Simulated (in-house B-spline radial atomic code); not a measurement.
Radial electron density of Ra VII (Ra6+), [Xe] 4f14 5d10 6s2 6p2. Method: scalar-relativistic (X2C) r2SCAN0, spin-polarised, spherical fractional occupations, exact exchange averaged over the configuration, Fermi nucleus of rms radius 5.7211 fm. Calculated with a B-spline radial code for spherical atoms.

One-electron X2C: radii and densities carry no picture-change correction, so inner-shell <1/r> comes out high (for 1s by about 2 % at Z = 33, 5 % at 54, 10 % at 75, 30 % at 118) and <r> low.

Columns: r (bohr), 4πr²n(r) (electrons per bohr), bar.

```
0.000227    4.854 #
0.000283    6.461 ##
0.000352    8.516 ##
0.000437    11.14 ###
0.000544    14.54 ####
0.000676    18.82 #####
0.000841    24.26 ######
 0.00105    31.17 ########
  0.0013    39.34 ##########
 0.00162    49.46 #############
 0.00201    61.11 ################
  0.0025    74.47 ###################
 0.00311    88.94 #######################
 0.00387    103.6 ###########################
 0.00481      117 ##############################
 0.00598    127.3 #################################
 0.00744    132.6 ##################################
 0.00925    131.6 ##################################
  0.0115    124.8 ################################
  0.0143    115.5 ##############################
  0.0178    109.8 ############################
  0.0221    114.5 ##############################
  0.0275    132.1 ##################################
  0.0342    155.8 ########################################
  0.0426    170.3 ############################################
   0.053    163.3 ##########################################
  0.0659    142.4 #####################################
  0.0819    133.3 ##################################
   0.102    149.1 #######################################
   0.127    162.3 ##########################################
   0.158    139.9 ####################################
   0.196    103.4 ###########################
   0.244    98.38 #########################
   0.303    113.5 #############################
   0.377    100.2 ##########################
   0.469    62.56 ################
   0.583    39.14 ##########
   0.725    33.22 #########
   0.901    26.36 #######
    1.12     16.1 ####
    1.39    8.712 ##
    1.73    4.643 #
    2.16    2.025 #
    2.68   0.5804 
    3.33  0.08839 
    4.15 0.005967 
    5.16 0.0001607 
    6.41 1.406e-06
```

On this grid the curve has 4 maxima, near 0.00744, 0.0426, 0.127, 0.303 bohr.

The 6s up radial function P(r) = rR(r), positive near the nucleus:

```
r (bohr)          P
0.000227    0.03218
0.000352    0.04257
0.000544    0.05549
0.000841    0.07142
  0.0013    0.09031
 0.00201     0.1111
 0.00311     0.1306
 0.00481     0.1417
 0.00744     0.1317
  0.0115    0.08306
  0.0178   -0.01593
  0.0275    -0.1388
  0.0426    -0.1835
  0.0659   -0.01929
   0.102     0.2391
   0.158     0.1063
   0.244    -0.3388
   0.377   -0.04653
   0.583     0.5418
   0.901    -0.1264
    1.39    -0.9512
    2.16    -0.5964
    3.33   -0.09304
    5.16  -0.002151
```

Time and hardware: the calculation behind this needed 0.73 s of wall time on one thread (processor not recorded).
